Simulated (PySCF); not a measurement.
## Substituent effects on chemical shifts

Parent skeleton `[CH3:1][O:2][SiH2:3][O:4][CH3:5]`; one hydrogen on atom 1 is replaced by X. Hydrogens on one atom are averaged.

Calculated, not measured (PySCF 2.14.0 with density-fitted response routines): structure optimised with GFN2-xTB, NMR shieldings at PBE0/pcSseg-1/GIAO. Fast rotation and ring inversion assumed for equivalent nuclei, in vacuum, one conformer, non-relativistic Hamiltonian.

References, each an isolated molecule treated in the same way: 13C and 29Si and 1H against TMS; H2O for 17O.

Parent (X = H): C1 51.6, O2 17.6, Si3 -34.4, O4 17.6, C5 51.6, H(C1) 3.85, H(Si3) 4.73, H(C5) 3.85 ppm. Effects are Δδ = δ(X) − δ(H), positive for deshielding.

(1) Order these by the shift of O4, most shielded first.
A. X = CH2CN
B. X = CHO
C. X = CHCl2
D. X = OSiH3

(2) Order these by the shift of Si3, most shielded first.
A. X = CH2OH
B. X = CH2CN
C. X = CHCl2
D. X = OSiH3

Results:

(1) D (-11.0 ppm), C (-9.2 ppm), B (-3.9 ppm), A (-2.3 ppm).

(2) B (-0.2 ppm), C (+1.7 ppm), D (+4.6 ppm), A (+7.8 ppm).

Unscaled 17O shifts of doubly bonded oxygen tend to come out too high, by tens of ppm or more. Experimental scales use liquid or dissolved standards, which lie at an offset from isolated H2O (liquid H2O: subtract about 36 ppm).

Run times: 7 timed runs behind this (PBE0/pcSseg-1 NMR shielding; inputs of 13 to 20 atoms) took 10 to 68 s of wall time each (median 47 s), on one thread of various AMD EPYC, Arm Neoverse and Intel Xeon processors (where recorded). Some hosts were shared with other jobs, which can slow a run.
